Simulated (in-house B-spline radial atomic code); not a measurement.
**RPA and G0W0 on BLYP: the radium ion Ra⁸⁺**

Configuration [Xe] 4f14 5d10 6s2, mean-field start BLYP. Computed with an all-electron radial atomic-structure program (B-spline basis): all electrons, scalar-relativistic (spin-free one-electron X2C), finite nucleus, each spin shell either full or empty, empty states to l = 9 with an (l + 1/2)⁻⁴ tail; G0W0 by contour deformation at full frequency.

Without the two-electron picture change, the correlation of inner shells comes somewhat too large for so heavy an element.

Command:
```bash
python run_gw.py task.json out
```
Settings (radii: box in bohr, nucleus in fm):
```
Z                        88
electrons                80
configuration            [Xe] 4f14 5d10 6s2
hamiltonian              x2c
method                   b88,lyp
lmax                     9
rms_radius               5.7211
spin_polarised           False
box_radius               7.7
intervals                65
ion_configuration        [Xe] 4f14 5d10 6s1
```

Run time, properties included: 21 s on 1 thread of Arm Neoverse N1, with other jobs on the host.

Energies (hartree):

```csv
term,value
mean-field total,-24968.73138
Hartree-Fock functional on these orbitals,-24960.60652
direct second order,-8.3569
second-order exchange,2.0583
SOSEX correction,1.9502
```

(1) What is the RPA correlation energy, and what remains with SOSEX?

Quasi-particle levels (eV):

| level | occupied | mean field | Σx - vxc | Σc | QP weight | G0W0 |
| --- | --- | --- | --- | --- | --- | --- |
| 6s | yes | -120.86 | -3.97 | ? | ? | ? |
| 5d | yes | -162.55 | -12.07 | -0.16 | 0.914 | -174.78 |
| 6p | no | -97.88 | 7.58 | -1.92 | 0.973 | -92.22 |

G0W0 = mean field + (Σx - vxc) + Σc, with Σc (partial-wave tail included) taken at the quasi-particle energy. Only the outer levels were computed. Levels of low weight are left out.

(2) Where does G0W0 put 6s?

(3) What does it cost to remove one electron (to [Xe] 4f14 5d10 6s1) by differences of total energies, each species on its own start (correlation terms add to the Hartree-Fock functional)?

Answers

(1) RPA gives -7.4312 hartree (-2.53 eV per electron); RPA + SOSEX gives -5.481, and the second-order doubles -6.2986 hartree (no singles). SOSEX takes back 26 % of the RPA value.

(2) At -127.77 eV, with Σc = -2.95 eV and a quasi-particle weight of 0.973. The tabulated removal energy is 124 ± 2.2 eV (NIST, tabulated theory); the calculation leaves out spin-orbit coupling, Breit and QED terms, and what these don't explain is the method's own error.

(3) BLYP 127.86 eV, Hartree-Fock functional 124.44 eV, + RPA 127.59 eV, + RPA + SOSEX 126.94 eV, + second order 128.61 eV. Tabulated: 124 ± 2.2 eV (NIST, tabulated theory); the calculation leaves out spin-orbit coupling, Breit and QED terms, and what these don't explain is the method's own error.
